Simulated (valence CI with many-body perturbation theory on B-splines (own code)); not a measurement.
# Bk XC: electric-dipole lines

Method: relativistic CI+MBPT: six valence electrons over a frozen Dirac-Fock core [He], radial functions for each j: 9 s, 9 p, 8 d, 6 f, 3 g, 1 h, with the one-electron correlation potential Σ1 (screened to all orders), the two-electron term Σ2, the three-electron term Σ3, Breit, model QED; selected single and double excitations, second order for the rest, scaled by the run's own slope (own B-spline code, finite nucleus).

No measured spectrum was set against this ion. As an estimate, large intervals hold to a few tenths of a per cent, small ones and those within an open d or f shell to about a per cent. Among the levels kept, up to 1800 cm⁻¹ of a level comes from second order outside the variational space, and about a tenth of that is noise between levels of different J, which matters for small intervals.

Lines 201 to 219 of 219 in falling wavelength, among levels below 168460 × 10³ cm⁻¹, chosen from the strongest by gf and those to the six lowest levels. Wavelengths and rates use the calculated energies. Electric multipoles are in the length gauge with retardation, E1 and E2 with the static RPA response of the core. Weak lines are less certain than strong ones. Lines between different terms over intervals too small for the method are left out, as are lines whose strength nearly cancels. The highest levels of a list are the least certain.

Levels are named by their leading jj configuration (3d3/2^4 stands for four electrons in 3d with j = 3/2), which in mixed levels can hold well under half, so a name can repeat and another be missing. Letters in brackets count levels of one name in rising energy.

| λ vac (nm) | Upper | Lower | A (s⁻¹) | S (a.u.) with core polarisation | S without |
| --- | --- | --- | --- | --- | --- |
| 0.07499 | (2s^2 2p1/2^2 2p3/2 3d3/2) J=1 | (2s^2 2p1/2^2 2p3/2^2) J=2 | 8.22e+14 | 5.13e-04 | 5.13e-04 |
| 0.07375 | (2s^2 2p1/2^2 2p3/2 3d5/2) J=1 | (2s^2 2p1/2^2 2p3/2^2) J=0 | 4.42e+15 | 2.63e-03 | 2.63e-03 |
| 0.07352 | (2s^2 2p1/2^2 2p3/2 3d5/2) J=2 | (2s^2 2p1/2^2 2p3/2^2) J=2 | 3.17e+15 | 3.11e-03 | 3.11e-03 |
| 0.07344 | (2s^2 2p1/2^2 2p3/2 3d5/2) J=3 | (2s^2 2p1/2^2 2p3/2^2) J=2 | 7.15e+15 | 9.79e-03 | 9.79e-03 |
| 0.07334 | (2s^2 2p1/2^2 2p3/2 3d5/2) J=1 | (2s^2 2p1/2^2 2p3/2^2) J=2 | 4.19e+14 | 2.45e-04 | 2.45e-04 |
| 0.06284 | (2s^2 2p1/2 2p3/2^2 3s) J=1 [a] | (2s^2 2p1/2^2 2p3/2^2) J=0 | 2.13e+11 | 7.81e-08 | 7.81e-08 |
| 0.06260 | (2s^2 2p1/2 2p3/2^2 3s) J=2 [a] | (2s^2 2p1/2^2 2p3/2^2) J=2 | 7.60e+13 | 4.60e-05 | 4.59e-05 |
| 0.06255 | (2s^2 2p1/2 2p3/2^2 3s) J=1 [a] | (2s^2 2p1/2^2 2p3/2^2) J=2 | 1.63e+14 | 5.91e-05 | 5.89e-05 |
| 0.06254 | (2s^2 2p1/2 2p3/2^2 3s) J=1 [b] | (2s^2 2p1/2^2 2p3/2^2) J=0 | 1.60e+14 | 5.81e-05 | 5.80e-05 |
| 0.06254 | (2s^2 2p1/2 2p3/2^2 3s) J=3 | (2s^2 2p1/2^2 2p3/2^2) J=2 | 1.58e+14 | 1.34e-04 | 1.33e-04 |
| 0.06249 | (2s^2 2p1/2 2p3/2^2 3s) J=2 [b] | (2s^2 2p1/2^2 2p3/2^2) J=2 | 8.51e+13 | 5.13e-05 | 5.11e-05 |
| 0.06225 | (2s^2 2p1/2 2p3/2^2 3s) J=1 [b] | (2s^2 2p1/2^2 2p3/2^2) J=2 | 2.43e+11 | 8.67e-08 | 8.67e-08 |
| 0.06031 | (2s 2p1/2^2 2p3/2^2 3p1/2) J=3 | (2s^2 2p1/2^2 2p3/2^2) J=2 | 1.70e+15 | 1.29e-03 | 1.29e-03 |
| 0.06031 | (2s 2p1/2^2 2p3/2^2 3p1/2) J=2 [a] | (2s^2 2p1/2^2 2p3/2^2) J=2 | 6.99e+14 | 3.78e-04 | 3.78e-04 |
| 0.06012 | (2s 2p1/2^2 2p3/2^2 3p1/2) J=1 [a] | (2s^2 2p1/2^2 2p3/2^2) J=0 | 1.71e+15 | 5.50e-04 | 5.50e-04 |
| 0.06012 | (2s 2p1/2^2 2p3/2^2 3p1/2) J=1 [b] | (2s^2 2p1/2^2 2p3/2^2) J=0 | 4.35e+12 | 1.40e-06 | 1.40e-06 |
| 0.05985 | (2s 2p1/2^2 2p3/2^2 3p1/2) J=1 [a] | (2s^2 2p1/2^2 2p3/2^2) J=2 | 3.51e+12 | 1.11e-06 | 1.11e-06 |
| 0.05985 | (2s 2p1/2^2 2p3/2^2 3p1/2) J=1 [b] | (2s^2 2p1/2^2 2p3/2^2) J=2 | 1.73e+15 | 5.50e-04 | 5.50e-04 |
| 0.05984 | (2s 2p1/2^2 2p3/2^2 3p1/2) J=2 [b] | (2s^2 2p1/2^2 2p3/2^2) J=2 | 1.02e+15 | 5.41e-04 | 5.41e-04 |

Timing: the calculation behind this took 4.7 min on one thread of Intel Xeon at 2.3 GHz. The host was shared, so the time is rough.
